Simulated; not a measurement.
trans-Ge(NCMe)2Cl4 (C4H6Cl4GeN2). The state is a singlet with charge 0. Geometry PBE-D4/def2-SVP, basis def2-TZVP.

```xyz
17

Ge   -0.009    0.004   -0.003
N    -0.694    0.070    2.010
C    -1.046    0.084    3.118
C    -1.484    0.102    4.499
H    -2.330   -0.601    4.636
H    -1.814    1.122    4.778
H    -0.651   -0.202    5.164
N     0.679   -0.062   -2.015
C     1.043   -0.083   -3.119
C     1.497   -0.108   -4.495
H     2.426    0.486   -4.598
H     0.719    0.321   -5.157
H     1.699   -1.152   -4.807
Cl   -2.035    0.673   -0.722
Cl    2.018   -0.661    0.720
Cl   -0.665   -2.145   -0.155
Cl    0.647    2.154    0.145
```

| run | HOMO (eV) | LUMO (eV) |
| --- | --- | --- |
| A | -5.64 | -2.74 |
| B | -5.51 | -2.45 |
| C | -6.88 | -1.54 |
| D | -5.94 | -2.22 |
| E | -5.83 | -2.28 |

**Question.** The runs used B97M-V, LDA (SPW92), PBE, PBE0, r2SCAN. Estimate which is which.

**Answer.** A LDA (SPW92) (0 % exact exchange); B PBE (0 % exact exchange); C PBE0 (25 % exact exchange); D B97M-V (0 % exact exchange); E r2SCAN (0 % exact exchange). Exact exchange lowers occupied and raises empty levels; among semilocal functionals meta-GGAs tend to open the gap a little, and such runs are hard to tell apart. The gap grows from 2.91 eV (LDA (SPW92)) to 5.34 eV (PBE0).

Run times: 5 timed runs behind this (inputs of 17 atoms) needed 6 to 42 s of wall time each (median 19 s), on 4 threads of Arm Neoverse V1. Of these: PBE-D4/def2-TZVP single point, 10 s; B97M-V/def2-TZVP single point, 41 s. This isn't a like-for-like benchmark. The hosts were shared, and the program was a development build.
